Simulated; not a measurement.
Ru(C6H6)Cl2(py) (C11H11Cl2NRu). Total charge 0; singlet. Geometry PBE-D4/def2-SVP, basis def2-TZVP.

Cartesian coordinates in Å:
```
Ru 0.926 -0.542 -0.560
C 0.085 -1.664 1.080
C -0.250 -2.356 -0.133
C 0.798 -2.647 -1.059
C 2.166 -2.338 -0.758
C 2.467 -1.668 0.469
C 1.443 -1.360 1.420
H -0.725 -1.313 1.740
H -1.299 -2.550 -0.398
H 0.540 -3.024 -2.060
H 2.948 -2.491 -1.513
H 3.488 -1.295 0.640
H 1.681 -0.797 2.334
Cl 0.381 -0.118 -2.842
Cl 2.508 1.238 -0.671
N -0.470 0.980 -0.154
C -0.187 1.944 0.752
C -1.128 2.915 1.112
C -2.395 2.896 0.511
C -2.670 1.906 -0.442
C -1.682 0.966 -0.755
H 0.840 1.934 1.147
H -0.855 3.681 1.851
H -3.153 3.648 0.776
H -3.641 1.858 -0.956
H -1.815 0.198 -1.531
```

| run | HOMO (eV) | LUMO (eV) |
| --- | --- | --- |
| A | -5.06 | -2.42 |
| B | -5.82 | -1.85 |
| C | -8.60 | 0.42 |
| D | -6.05 | -1.66 |
| E | -4.87 | -2.54 |

In the def2 sets Ru takes a core potential; there is no spin–orbit coupling. LC-ωPBE has ω = 0.4 bohr⁻¹. B3LYP takes the VWN-RPA correlation. Single mean-field runs in def2-TZVP are fitted with def2-universal-jkfit.

Q: The runs used B3LYP, LC-ωPBE, PBE, PBE0, r2SCAN. Estimate which is which.

A: A r2SCAN (0 % exact exchange); B B3LYP (20 % exact exchange); C LC-ωPBE (range-separated); D PBE0 (25 % exact exchange); E PBE (0 % exact exchange). Exact exchange lowers occupied and raises empty levels; among semilocal functionals meta-GGAs tend to open the gap a little, and such runs are hard to tell apart. The gap grows from 2.32 eV (PBE) to 9.02 eV (LC-ωPBE). The restricted singlet is unstable towards broken spin symmetry in Hartree–Fock (as tested in another run); at r2SCAN-D4/def2-TZVP, B3LYP-D4/def2-TZVP, LC-ωPBE/def2-TZVP, PBE0-D4/def2-TZVP this wasn't settled.

Wall times with 26 atoms in the input: PBE-D4/def2-TZVP single point, 3.3 s; LC-wPBE/def2-TZVP single point, 5.5 s; PBE0-D4/def2-TZVP single point, 6 s; B3LYP-D4/def2-TZVP single point, 7 s; r2SCAN-D4/def2-TZVP single point, 7 s. They ran on one NVIDIA H100 GPU, with 2 threads of AMD EPYC 7R13. This isn't a like-for-like benchmark. The hosts and some GPUs were shared, so the times are rough. The program was a development build.
